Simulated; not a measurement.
**Ligand exchange: C2H4Br2 + SnH3Cl → CHBr2Cl + SnH3(CH3)**

Gas-phase species: C2H4Br2 (1,1-dibromoethane) `CC(Br)Br`, singlet; SnH3Cl `[Cl][SnH3]`, singlet; CHBr2Cl (chlorodibromomethane) `ClC(Br)Br`, singlet; SnH3(CH3), singlet. The partners trade CH3 for Cl: C–CH3 and Sn–Cl bonds give way to C–Cl and Sn–CH3.

Shapes, held fixed at every level: PBE0-D4/def2-TZVP. Programs: an electronic-structure code. The zero-point and thermal change to 298 K, harmonic and unscaled (PBE0-D4/def2-TZVP), is -6.4 kJ/mol.

```json
{"level": "PBE-D4/def2-TZVPP", "kind": "GGA", "ΔH(298 K) (kJ/mol)": "+148.1", "less CCSD(T)/def2-TZVPP": "-8.5"}
{"level": "B3LYP-D4/def2-TZVPP", "kind": "global hybrid", "ΔH(298 K) (kJ/mol)": "+159.2", "less CCSD(T)/def2-TZVPP": "+2.6"}
{"level": "BHLYP-D4/def2-TZVPP", "kind": "global hybrid", "ΔH(298 K) (kJ/mol)": "+171.9", "less CCSD(T)/def2-TZVPP": "+15.3"}
{"level": "PBE0-D4/def2-TZVPP", "kind": "global hybrid", "ΔH(298 K) (kJ/mol)": "+158.8", "less CCSD(T)/def2-TZVPP": "+2.2"}
{"level": "B2PLYP/def2-TZVPP", "kind": "double hybrid", "ΔH(298 K) (kJ/mol)": "+160.1", "less CCSD(T)/def2-TZVPP": "+3.5"}
{"level": "CCSD(T)/def2-SVP", "kind": "coupled cluster or CI", "ΔH(298 K) (kJ/mol)": "+172.6", "less CCSD(T)/def2-TZVPP": "+16.0"}
{"level": "CCSD/def2-TZVPP", "kind": "coupled cluster or CI", "ΔH(298 K) (kJ/mol)": "+161.3", "less CCSD(T)/def2-TZVPP": "+4.7"}
{"level": "CCSD(T)/def2-TZVPP", "kind": "coupled cluster or CI", "ΔH(298 K) (kJ/mol)": "+156.6", "less CCSD(T)/def2-TZVPP": "0.0"}
```

The highest level, CCSD(T)/def2-TZVPP, gives ΔH(298 K) = +156.6 kJ/mol; the levels span +148.1 to +172.6. The column of differences is taken from that level and isn't an error. No measured value is set beside it here. For atoms past krypton def2 sets carry core potentials with scalar relativity. Relativity is left out for Br. Outer-core shells of Br, Sn are correlated, in sets that cover them unevenly.

Run times: 32 timed runs behind this (inputs of 5 to 8 atoms) took 0.65 s to 2.3 min of wall time each (median 2.7 s), on 2 to 4 threads of Arm Neoverse V1 or Arm Neoverse V2 (where recorded). Among them: PBE-D4/def2-TZVPP single point (4 runs), 0.9 to 2.3 s each; PBE0-D4/def2-TZVPP single point (4 runs), 0.95 to 3.1 s each; B3LYP-D4/def2-TZVPP single point (4 runs), 1.2 to 4.6 s each; PBE0-D4/def2-TZVP vibrational analysis (4 runs), 15 s to 1.9 min each. This isn't a like-for-like benchmark. Some hosts were shared, and the program was a development build.
